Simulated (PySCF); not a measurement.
Geometry (Å), atoms numbered from 1 in this order:
```xyz
15

W    -0.047   -0.048   -0.427
C    -0.029   -0.070    1.677
O     0.649    0.735    2.466
H    -0.613   -0.802    2.276
H     0.507    0.537    3.403
C    -0.080   -0.069   -2.515
O    -0.093   -0.080   -3.659
C     2.024   -0.009   -0.447
O     3.167    0.024   -0.447
C    -2.114   -0.054   -0.389
O    -3.259   -0.061   -0.357
C     0.006    2.022   -0.401
O     0.047    3.164   -0.371
C    -0.085   -2.111   -0.397
O    -0.114   -3.255   -0.368
```

Geometry: PBE0-D3(BJ)/def2-SVP; GIAO absolute shieldings from PySCF 2.14, gas phase, scalar relativity only through the core potential, averaged over equivalent atoms.

At KT2/pcSseg-1 (def2-TZVP on W) (254 basis functions, 3.5 min wall time on 1 thread of an Intel Xeon, shared host):
```json
{"atoms": "C2", "σ (ppm)": "-112.8"}
{"atoms": "C6", "σ (ppm)": "-21.5"}
{"atoms": "C8/C10/C12/C14", "σ (ppm)": "-8.7"}
{"atoms": "O7", "σ (ppm)": "-118.7"}
{"atoms": "O9/O11/O13/O15", "σ (ppm)": "-63.4"}
{"atoms": "O3", "σ (ppm)": "-16.8"}
{"atoms": "H4", "σ (ppm)": "19.48"}
{"atoms": "H5", "σ (ppm)": "21.93"}
```

Predict the values at PBE0/pcSseg-1 (def2-TZVP on W) on the same geometry.

Results:


```json
{"atoms": "C2", "σ at PBE0/pcSseg-1 (def2-TZVP on W)": "-153.0", "change": "-40.2"}
{"atoms": "C6", "σ at PBE0/pcSseg-1 (def2-TZVP on W)": "-44.2", "change": "-22.7"}
{"atoms": "C8/C10/C12/C14", "σ at PBE0/pcSseg-1 (def2-TZVP on W)": "-30.2", "change": "-21.5"}
{"atoms": "O7", "σ at PBE0/pcSseg-1 (def2-TZVP on W)": "-143.0", "change": "-24.3"}
{"atoms": "O9/O11/O13/O15", "σ at PBE0/pcSseg-1 (def2-TZVP on W)": "-81.4", "change": "-18.0"}
{"atoms": "O3", "σ at PBE0/pcSseg-1 (def2-TZVP on W)": "-23.1", "change": "-6.3"}
{"atoms": "H4", "σ at PBE0/pcSseg-1 (def2-TZVP on W)": "18.89", "change": "-0.59"}
{"atoms": "H5", "σ at PBE0/pcSseg-1 (def2-TZVP on W)": "22.15", "change": "+0.22"}
```

The largest change is at C2 (carbon bonded to O, W, H). Cost: 254 basis functions, 4 min wall time on 1 thread of an Intel Xeon, shared host. The order of the carbon signals is the same at both levels.

W is described by an effective core potential, so it has no shielding of its own here; spin–orbit effects on the atoms bonded to it, which can be large, are absent, and the values of these neighbours are rough.
